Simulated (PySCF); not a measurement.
Two species compared at the same levels of theory.

First species: C5H7FO.
InChI=1S/C5H7FO/c1-3-4(2)5(6)7/h3H,1-2H3/b4-3-

Second species: C₂H₈SSi.
InChI=1S/C2H8SSi/c1-3-4-2/h4H2,1-2H3

Levels: PBE0/def2-SVPD for dipole moment, HOMO energy, LUMO energy, HOMO–LUMO gap, static isotropic polarisability and electronic spatial extent ⟨r²⟩ about the centre of nuclear charge; TDDFT PBE0/def2-SVPD for lowest singlet excitation; TDA PBE0/def2-SVPD for lowest triplet excitation (Tamm–Dancoff); GFN2-xTB for rotational constant A and rotational constant C. Geometries: GFN2-xTB. Each structure is a single optimised conformer of the isolated species, non-relativistic unless stated. Electronic properties by PySCF.

Dipoles, sizes and rotational constants follow the conformer. The torsions of the flexible species, by atom-mapped SMILES:
- `[CH3:1]/[CH:2]=[C:3](/[CH3:4])[C:5](=[O:6])[F:7]`: C2–C3–C5–O6 -2°
- `[CH3:1][SiH2:2][S:3][CH3:4]`: C1–Si2–S3–C4 180°

Values for the first species:

```
Dipole moment                                                     : 3.50 D
HOMO energy                                                       : -7.88 eV
LUMO energy                                                       : -1.82 eV
HOMO–LUMO gap                                                     : 6.06 eV
Lowest singlet excitation                                         : 5.04 eV
Lowest triplet excitation (Tamm–Dancoff)                          : 3.38 eV
Static isotropic polarisability                                   : 64.8 au
Electronic spatial extent ⟨r²⟩ about the centre of nuclear charge : 787 bohr²
Rotational constant A                                             : 3.691 GHz
Rotational constant C                                             : 1.496 GHz
```

(1) Estimate the same properties for the second species, and the change in each.

Results:

(1) 
```csv
property,first,second,second less first
dipole moment,3.50 D,1.18 D,-2.32 D
HOMO energy,-7.88 eV,-6.68 eV,+1.20 eV
LUMO energy,-1.82 eV,0.08 eV,+1.90 eV
HOMO–LUMO gap,6.06 eV,6.76 eV,+0.70 eV
lowest singlet excitation,5.04 eV,5.37 eV,+0.33 eV
lowest triplet excitation (Tamm–Dancoff),3.38 eV,5.04 eV,+1.66 eV
static isotropic polarisability,64.8 au,74.3 au,+9.5 au
electronic spatial extent ⟨r²⟩ about the centre of nuclear charge,787 bohr²,657 bohr²,-130 bohr²
rotational constant A,3.691 GHz,10.547 GHz,+6.856 GHz
rotational constant C,1.496 GHz,1.995 GHz,+0.499 GHz
```

On the first: The polarisability is 9.61 Å³ as a volume (1 au = 0.148185 Å³), or 1.20 au for each of the 54 electrons. The dipole matches unit charges of opposite sign 0.73 Å apart (1 e·Å = 4.8032 D).

On the second: The principal polarisabilities are 61.9, 70.4 and 90.8 au; their mean is the isotropic value. The dipole equals about 3.9 × 10⁻³⁰ C·m (1 D = 3.33564 × 10⁻³⁰ C·m).

Timing: of two timed runs behind this (TDDFT PBE0/def2-SVPD; inputs of 12 to 14 atoms), the shorter took 12 s of wall time and the longer 72 s, on one thread of Arm Neoverse V2 (where recorded). Some hosts were shared, so the times are rough.
